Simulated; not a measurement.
`C/C=N\[SiH2]C` + `[SiH3][TeH]` → `C[SiH2][Te][SiH3]` + `CC=N`  (ligand exchange at the Si–N bond)

Calculated with an electronic-structure code (gas phase, PBE0-D4/def2-TZVP geometries, no zero-point term in ΔE). CCSD(T)/CBS is the MP2 limit (def2-TZVPP, def2-QZVPP) plus CCSD(T) − MP2 in def2-TZVPP, frozen cores. Functionals use def2-TZVPP. HSE06 is defined as in plane-wave codes. def2 core potentials past Kr. For Te outer-core shells are correlated without core-valence functions, which leaves a few kJ/mol of doubt a bond. Each species was taken in one conformer, which may not be the lowest.

| level | ΔE (kcal/mol) |
| --- | --- |
| PBE-D4 | -9.0 |
| HSE06-D4 | -9.3 |
| BHLYP-D4 | -6.9 |
| CAM-B3LYP-D4 | -5.2 |
| ωB97M-V | -7.2 |
| revPBE | -8.6 |
| HF/def2-TZVPP | -4.6 |
| SCS-MP2/def2-QZVPP | -8.2 |

Problem. What does CCSD(T)/CBS give? (An estimate is asked.)

Solution. The calculation gave: -8.8 kcal/mol. The listed levels differ from it by -0.2, -0.5, 1.9, 3.6, 1.6, 0.2, 4.2, 0.6 kcal/mol.

Largest T1 diagnostic among the species: 0.012.

The D4 term adds −1.2 kcal/mol with B3LYP and −0.7 kcal/mol with PBE0; it sums over pairs of atoms, weighted by their polarisabilities, and B3LYP, whose exchange is more repulsive, gets the larger term. Leaving LDA and LC-ωPBE aside and taking each functional with its dispersion term where it has one, the values, not all of them listed here, spread over 4.1 kcal/mol, from HSE06-D4 to B97M-V. LDA lies +1.6 kcal/mol from PBE without D4.

CCSD(T)/CBS has its own doubt, a few kJ/mol and more with outer-core shells, so smaller differences from it don't rank the levels.

B3LYP here is the variant with VWN-RPA as its local correlation; programs differ in this.

Wall times of runs on species here (6 to 14 atoms): PBE-D4/def2-TZVPP single point (4 runs), 1.1 to 3.2 s each; CAM-B3LYP-D4/def2-TZVPP single point (4 runs), 1.3 to 4.4 s each; wB97M-V/def2-TZVPP single point (4 runs), 3.6 to 15 s each; CCSD(T)/def2-TZVPP single point (4 runs), 12 s to 5.1 min each. They ran on 2 to 4 threads of Arm Neoverse V1 (where recorded). Some hosts were shared, so the times are rough. The program was a development build.
